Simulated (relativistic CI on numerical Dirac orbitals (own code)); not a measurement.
Calculated levels, Fm X

These numbers are calculated, not measured: Dirac-Coulomb-Breit CI, orbitals from a KLI potential per configuration, model QED (radiative potential, 1s self-energy scaled to tabulated hydrogen-like ionisation energies), unscaled Slater integrals (own radial code, finite nucleus).

Configurations in the expansion (outside the closed core [Xe] 4f14 5d10): 5f5 6s2 6p6, 5f7 6s2 6p4, 5f7 6s 6p5, 5f4 6s2 6p6 6d, 5f4 6s2 6p6 7s, 5f3 6s2 6p6 7s2. Levels of other configurations are missing.

```
No.     Configuration  Term     J  E (cm⁻¹)   %  Next component (%)  Lifetime (s)
  1  5f7(8S°) 6p4(3P)  10P°  11/2       0.0  62              31 8D°              
  2  5f7(8S°) 6p4(3P)   8P°   9/2   11735.0  35             23 10P°      5.74e-02
  3  5f7(8S°) 6p4(3P)   8P°   7/2   27093.6  27              21 8D°      1.10e-02
  4  5f7(8S°) 6p4(3P)   6P°   3/2   34861.3  46              17 8D°              
  5  5f7(4D°) 6p4(3P)   6F°  11/2   35158.4  25              22 8D°      4.02e-03
  6  5f7(8S°) 6p4(3P)   6P°   5/2   37707.8  30              23 8D°      3.36e-02
  7       5f7 6s2 6p4   8D°   9/2   39285.5  14              13 8P°      1.76e-03
  8  5f7(8S°) 6p4(1S)   8S°   7/2   39958.6  36              17 6P°      1.71e-02
  9  5f7(6I°) 6p4(3P)   8H°   7/2   42693.3  10               9 6P°      4.22e-02
 10  5f7(6I°) 6p4(3P)   8H°   3/2   43299.7  37              33 6G°      6.58e-02
 11  5f7(6P°) 6p4(3P)   8D°   9/2   43494.8  21              14 6F°      3.13e-03
 12  5f7(6I°) 6p4(3P)   8H°   5/2   44265.2  35              25 6G°      9.73e-02
 13  5f7(6I°) 6p4(3P)   8K°  21/2   45029.1  55              34 6L°              
 14  5f7(6D°) 6p4(3P)   8F°  13/2   46957.1  20              19 6G°      2.90e-02
 15  5f7(6I°) 6p4(3P)   8H°   7/2   47258.6  21              12 8P°      9.41e-02
 16       5f7 6s2 6p4   6I°  11/2   47664.4  12              12 8I°      1.28e-02
 17  5f7(6I°) 6p4(3P)   8H°   9/2   47895.6  30              14 6H°      1.46e-02
 18  5f7(6I°) 6p4(3P)   8K°  19/2   49382.3  46              19 6L°      2.91e-01
 19  5f7(6I°) 6p4(3P)   8K°  15/2   50305.7  23              17 8I°      6.67e-01
 20  5f7(6I°) 6p4(3P)   8K°  17/2   50364.8  33              17 8I°      1.49e+01
 21  5f7(6I°) 6p4(3P)   8I°  13/2   51273.7  18              17 8H°      6.78e-02
 22  5f7(8S°) 6p4(3P)   8P°   7/2   51514.6  18              10 6P°      5.83e-03
 23  5f7(6I°) 6p4(3P)   8H°  11/2   51818.1  24              16 6H°      1.96e-02
 24  5f7(4D°) 6p4(3P)   6P°   5/2   54038.0  20              13 6D°      5.70e-03
 25  5f7(4D°) 6p4(3P)   6F°  11/2   54199.1  22              22 8D°      2.72e-03
 26  5f7(6P°) 6p4(1D)   6F°   7/2   54357.6  14              12 6D°      5.89e-03
 27  5f7(6I°) 6p4(1D)   6H°  15/2   54397.0  23              20 6I°      1.29e+00
 28  5f7(6I°) 6p4(3P)   6I°  13/2   54711.2  18              16 6H°      9.47e-02
 29  5f7(6I°) 6p4(3P)   6I°   9/2   54946.5  12              11 4I°      5.11e-03
 30       5f7 6s2 6p4   6D°   5/2   55240.3  13              10 4D°      1.41e-02
 31       5f7 6s2 6p4   6D°   9/2   55426.2  17              14 8F°      4.32e-03
 32  5f7(6I°) 6p4(1D)   6I°  17/2   55877.5  36              17 4K°      1.76e+00
 33  5f7(6I°) 6p4(3P)   8H°   3/2   58028.8  15              13 4D°      4.37e-03
 34  5f7(6D°) 6p4(3P)   6F°  11/2   58528.7  24              12 6G°      5.65e-03
 35  5f7(4F°) 6p4(3P)   6D°   1/2   58695.9  24              22 4D°      6.61e-03
 36  5f7(6I°) 6p4(3P)   6I°   7/2   58834.8  12              10 4H°      5.52e-03
 37  5f7(4D°) 6p4(3P)   6P°   5/2   59553.4  15              11 6H°      8.95e-03
 38       5f7 6s2 6p4   6H°  15/2   59750.3  21              20 8G°      4.89e-02
 39  5f7(6I°) 6p4(3P)   6K°  19/2   60587.1  38              19 4L°      1.01e-01
 40  5f7(6D°) 6p4(3P)   8F°  11/2   61353.5  11              11 6K°      8.58e-03
 41  5f7(4F°) 6p4(3P)   6D°   3/2   61457.7  20              13 4D°      6.41e-03
 42       5f7 6s2 6p4   6G°   9/2   61602.8  14              12 6F°      2.96e-03
 43  5f7(6P°) 6p4(3P)   6D°   5/2   61800.4  22              15 6F°      4.70e-03
 44  5f7(6D°) 6p4(3P)   8F°  13/2   61878.2  27              17 6G°      4.80e-02
 45  5f7(4H°) 6p4(1S)   4H°   7/2   62238.1   9               9 4D°      4.92e-03
 46  5f7(6I°) 6p4(3P)   6H°   5/2   62475.2  19              10 6P°      5.24e-03
 47  5f7(6G°) 6p4(3P)   8F°   7/2   62942.2  14              13 8G°      3.61e-03
 48  5f7(6D°) 6p4(3P)   8D°   9/2   63428.6  11              10 6F°      4.64e-03
 49  5f7(6D°) 6p4(3P)   8D°   7/2   63886.4  17              12 6D°      3.74e-03
 50  5f7(6G°) 6p4(3P)   8G°  11/2   63894.5  16              15 6F°      6.36e-03
 51  5f7(4F°) 6p4(3P)   6D°   1/2   64542.9  25              24 4D°      5.55e-02
 52  5f7(6D°) 6p4(3P)   8P°   5/2   65204.2  18              11 8G°      5.50e-03
 53  5f7(6G°) 6p4(3P)   8H°  17/2   65324.2  32              25 6I°      5.74e-02
 54  5f7(8S°) 6p4(3P)   6P°   3/2   65451.7  23              23 6D°      8.38e-03
 55  5f7(6F°) 6p4(3P)   6G°  13/2   66089.1  23              18 4H°      2.23e-02
 56  5f7(6D°) 6p4(3P)   6F°   9/2   66238.9  21              15 6G°      5.53e-03
 57  5f7(6G°) 6p4(3P)   8F°   3/2   66347.3  20              16 6D°      1.04e-02
 58  5f7(6I°) 6p4(3P)   6H°  15/2   67220.4  25              17 4I°      3.62e-02
 59       5f7 6s2 6p4   4H°  13/2   67671.6  18              11 4I°      2.42e-02
 60  5f7(6I°) 6p4(3P)   4I°   9/2   68312.4  15              12 6K°      2.97e-03
 61  5f7(6D°) 6p4(1D)   6F°   7/2   68979.5  14              11 4D°      3.40e-03
 62  5f7(6I°) 6p4(3P)   4I°  11/2   69329.7  14              13 6H°      1.09e-02
 63  5f7(6D°) 6p4(3P)   6P°   7/2   70116.2  13              11 4D°      3.18e-03
 64  5f7(2L°) 6p4(3P)   4M°  21/2   70119.1  20              13 6L°      7.52e-03
 65  5f7(4D°) 6p4(3P)   6P°   5/2   70471.9  14              12 6F°      5.78e-03
 66  5f7(4G°) 6p4(3P)   6H°  15/2   70475.4  23              15 8G°      1.98e-02
 67  5f7(4H°) 6p4(3P)   6I°  17/2   70495.8  25              18 4K°      1.14e-02
 68  5f7(6I°) 6p4(3P)   4K°  11/2   71281.4  14              11 6F°      5.21e-03
 69  5f7(6I°) 6p4(3P)   6H°  13/2   71282.1  20              14 4I°      3.74e-02
 70  5f7(6I°) 6p4(3P)   4H°   9/2   71384.9  15              10 4G°      6.30e-03
```

Energies count from the lowest computed level; ° marks odd parity; lifetimes are radiative, by E1, M1, E2, M2 decay to levels of this space only; some are left blank where a channel outside the calculation adds to the decay or the decay crosses a small, uncertain gap. Percentages are summed over parent terms; the parents shown are those of the largest component, closed shells are left out there.

The mean weight of the leading LS term, summed over parents, in these 70 levels is 22 %, and that of the leading jj configuration (from the same eigenvectors) 46 %, so jj coupling describes them better and the LS labels are nominal.

At this charge energies of transitions that change n are usually good to better than 1 %, and those within a shell (Δn = 0) to a few per cent. Terms inside the open d or f shell come out 10 to 20 % too wide with unscaled integrals. Levels and lines within the n = 5 or 6 shells can be off by up to 10 % or somewhat more, and those that change n by about 2 %, since core polarisation is missing. The computed lowest level isn't the tabulated ground level, which NIST ASD gives as 5f5 6H°5/2.

LS names give the leading component of a level, which can be under half, so a name can repeat, a term be missing and a line seem to break the LS rules.

Time and hardware: the calculation behind this took 33 s of wall time on one thread (processor not recorded).
